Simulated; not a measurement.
Cost and result for the atomization energy of `OC1(F)C=C[Se]1` (9 atoms, 9 bonds).

```xyz
9

O     1.481    0.664    0.689
C     0.640    0.148   -0.231
F     1.350   -0.351   -1.282
C    -0.384   -0.785    0.335
C    -1.527   -0.184    0.024
Se   -0.892    1.354   -0.908
H     2.069    1.301    0.268
H    -0.183   -1.700    0.878
H    -2.556   -0.448    0.226
```

Charge 0, multiplicity 1. Correlated methods include outer-core shells of Se, which these sets cover unevenly. Scalar relativity is left out up to krypton. The structure was optimised at the PBE0-D4/def2-TZVP level. It is one conformer, not always the lowest. Program: an electronic-structure code. All runs use 4 threads of an AMD EPYC 9R45 on a shared host. Times are those of one run each, without the atoms' runs, and a repeat can differ threefold. Electronic energies, without spin–orbit coupling; frozen cores. CCSD(T)/CBS adds CCSD(T) − MP2 in def2-TZVPP to the MP2 limit, and its time is that of the two runs behind it. T1 = 0.012; the RHF reference is unstable towards UHF. With those shells the extrapolation isn't a true limit.

CCSD(T)/CBS is a level of theory with its own doubt, some kJ/mol a heavy atom from the limit and from the frozen cores, so smaller differences don't rank the functionals.

```json
{"level": "LDA (SPW92)/def2-TZVPP", "functions": "245", "wall time": "0.55 s"}
{"level": "revPBE-D4/def2-TZVPP", "functions": "245", "wall time": "0.8 s"}
{"level": "PBE-D4/def2-TZVPP (with forces)", "functions": "245", "wall time": "1.1 s"}
{"level": "PBE0-D4/def2-TZVPP", "functions": "245", "wall time": "1.3 s"}
{"level": "BHLYP-D4/def2-TZVPP", "functions": "245", "wall time": "1.3 s"}
{"level": "B2PLYP/def2-TZVPP", "functions": "245", "wall time": "2.4 s"}
{"level": "ωB97X-V/def2-TZVPP", "functions": "245", "wall time": "2.9 s"}
{"level": "B97M-V/def2-TZVPP", "functions": "245", "wall time": "3 s"}
{"level": "CCSD(T)/def2-SVP", "functions": "117", "wall time": "3.9 s"}
{"level": "ωB97M-V/def2-TZVPP (with forces)", "functions": "245", "wall time": "4 s"}
{"level": "MP2/def2-QZVPP", "functions": "464", "wall time": "12 s"}
{"level": "CCSD(T)/def2-TZVPP", "functions": "245", "wall time": "78 s"}
{"level": "CCSD(T)/CBS(def2)", "functions": "–", "wall time": "90 s"}
```

Q: What atomization energy does each give, and how far from CCSD(T)/CBS? (An estimate is asked.)

A: The calculation gave: 
```
                           level  atomization (kcal/mol)  difference from CCSD(T)/CBS  per bond
          LDA (SPW92)/def2-TZVPP                  1048.5                        177.9      19.8
            revPBE-D4/def2-TZVPP                   882.8                         12.2       1.4
 PBE-D4/def2-TZVPP (with forces)                   914.0                         43.4       4.8
              PBE0-D4/def2-TZVPP                   881.2                         10.6       1.2
             BHLYP-D4/def2-TZVPP                   821.5                        -49.1      -5.5
               B2PLYP/def2-TZVPP                   859.0                        -11.6      -1.3
              ωB97X-V/def2-TZVPP                   871.1                          0.5       0.1
               B97M-V/def2-TZVPP                   870.4                         -0.2       0.0
                CCSD(T)/def2-SVP                   818.2                        -52.4      -5.8
ωB97M-V/def2-TZVPP (with forces)                   871.2                          0.6       0.1
                  MP2/def2-QZVPP                   892.2                         21.6       2.4
              CCSD(T)/def2-TZVPP                   843.8                        -26.8      -3.0
               CCSD(T)/CBS(def2)                   870.6                          0.0       0.0
```

At CCSD(T), def2-SVP lies −52.4 kcal/mol from the extrapolated value and def2-TZVPP −26.8 kcal/mol: correlation converges slowly with the basis, and small sets miss more of it in the bonded molecule than in its fragments. Leaving LDA and LC-ωPBE aside and taking each functional with its dispersion term where it has one, the values spread over 92.5 kcal/mol, from BHLYP-D4 to PBE-D4. LDA lies +139.9 kcal/mol from PBE without D4, its usual overbinding. From BLYP to BHLYP (50 % exact exchange), in def2-TZVPP and without D4, the atomization energy moves by −49.4 kcal/mol: exact exchange takes away binding that semilocal exchange gives to molecules.

For some Ge, Se and Sn compounds the MP2-based and the directly extrapolated limit differ by 10 to 25 kJ/mol.
